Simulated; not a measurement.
CH6O3Sn, SMILES `C[O][SnH]([OH])[OH]`. Charge 0, multiplicity 1. Sn takes the def2 core potential.

```xyz
11

C    -1.5960    0.4816    0.5723
O    -0.7301    0.9760   -0.4241
Sn    1.0804    0.2700   -0.6087
O     0.9395   -1.5693   -1.2655
O     1.8861    0.0346    1.1494
H    -1.8638   -0.5701    0.4061
H    -1.1670    0.5705    1.5775
H    -2.5163    1.0712    0.5427
H     1.9611    1.3382   -1.5779
H     0.1606   -1.7202   -1.8068
H     1.8455   -0.8825    1.4349
```

List the harmonic frequencies (cm⁻¹, unscaled) at PBE0-D4/def2-TZVP. (An estimate is asked.)

Computed: 52, 84, 120, 129, 178, 182, 247, 260, 534, 549, 570, 630, 645, 830, 866, 1112, 1177, 1193, 1475, 1493, 1499, 2009, 2998, 3057, 3095, 3880, 3890.

Is this a minimum?

Yes, all 27 modes are real.

Give the ideal-gas thermochemistry at 298.15 K and 1 bar (rigid rotor, harmonic oscillator; point group C1, symmetry number 1).

Zero-point energy 195.9 kJ/mol; H(298) − E = 222.1 kJ/mol; entropy 395.6 J/(mol·K), of which translation 173.9, rotation 114.4, vibration 107.2; G(298) − E = 104.1 kJ/mol. Modes under 100 cm⁻¹ are hindered rotations or soft bends, so the harmonic entropy is rough.

Wall-clock times of runs on this molecule (11 atoms): PBE0-D4/def2-TZVP relaxation, 25 s; PBE0-D4/def2-TZVP vibrational analysis, 1.8 min. They ran on 4 threads of Intel Xeon Platinum 8581C. The hosts were shared, and the program was a development build.
